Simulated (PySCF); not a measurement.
Gas-phase reaction: C6H5OH (phenol) + 2 H2 = HCHO (formaldehyde) + C5H8 (cyclic)

Method: PySCF energies (xtb for GFN2) plus ideal-gas RRHO corrections (1 bar). The comparison is the NASA 1993 polynomial table, which mixes measured and estimated data. † marks an energy on the PBE0/def2-TZVP geometry and frequencies; other levels use their own. MP2 freezes the core. 6-31G* has spherical d functions here. All species are closed-shell singlets. B3LYP is the form with VWN-RPA correlation. MP2 isn't extrapolated to the basis-set limit; its ΔH°(298 K) is 16.2 kJ in def2-SVP and 37.7 kJ in def2-TZVPP. The harmonic model lacks anharmonicity and excited electronic states, which grow with temperature; levels with a mode under 35 cm⁻¹ are left out. Internal rotation in C6H5OH (phenol) is treated as a harmonic vibration of one conformer, which makes the entropy rough. The table's entry may be an old estimate for C6H5OH (phenol), C5H8 (cyclic) (not checked at source).

```json
[
 {"level": "table", "ΔH°(298 K), kJ": "21.7", "minus table": "-", "ΔG°(2000 K), kJ": "214.8"},
 {"level": "B3LYP/6-31G*", "ΔH°(298 K), kJ": "9.1", "minus table": "-12.6", "ΔG°(2000 K), kJ": "195.2"},
 {"level": "B3LYP/def2-TZVP†", "ΔH°(298 K), kJ": "28.9", "minus table": "7.2", "ΔG°(2000 K), kJ": "216.7"},
 {"level": "BLYP/def2-TZVP†", "ΔH°(298 K), kJ": "42.5", "minus table": "20.8", "ΔG°(2000 K), kJ": "230.3"},
 {"level": "GFN2-xTB", "ΔH°(298 K), kJ": "4.0", "minus table": "-17.7", "ΔG°(2000 K), kJ": "193.5"},
 {"level": "HF/6-31G*", "ΔH°(298 K), kJ": "-37.5", "minus table": "-59.2", "ΔG°(2000 K), kJ": "151.8"},
 {"level": "HF/def2-TZVP†", "ΔH°(298 K), kJ": "-16.4", "minus table": "-38.1", "ΔG°(2000 K), kJ": "171.3"},
 {"level": "MP2/def2-TZVPP†", "ΔH°(298 K), kJ": "37.7", "minus table": "16.0", "ΔG°(2000 K), kJ": "225.4"},
 {"level": "PBE/def2-TZVP†", "ΔH°(298 K), kJ": "31.6", "minus table": "9.9", "ΔG°(2000 K), kJ": "219.3"},
 {"level": "PBE0/def2-TZVP", "ΔH°(298 K), kJ": "15.6", "minus table": "-6.1", "ΔG°(2000 K), kJ": "203.3"},
 {"level": "r2SCAN/def2-TZVP†", "ΔH°(298 K), kJ": "41.9", "minus table": "20.2", "ΔG°(2000 K), kJ": "229.6"},
 {"level": "LDA/def2-TZVP†", "ΔH°(298 K), kJ": "37.0", "minus table": "15.3", "ΔG°(2000 K), kJ": "224.7"}
]
```
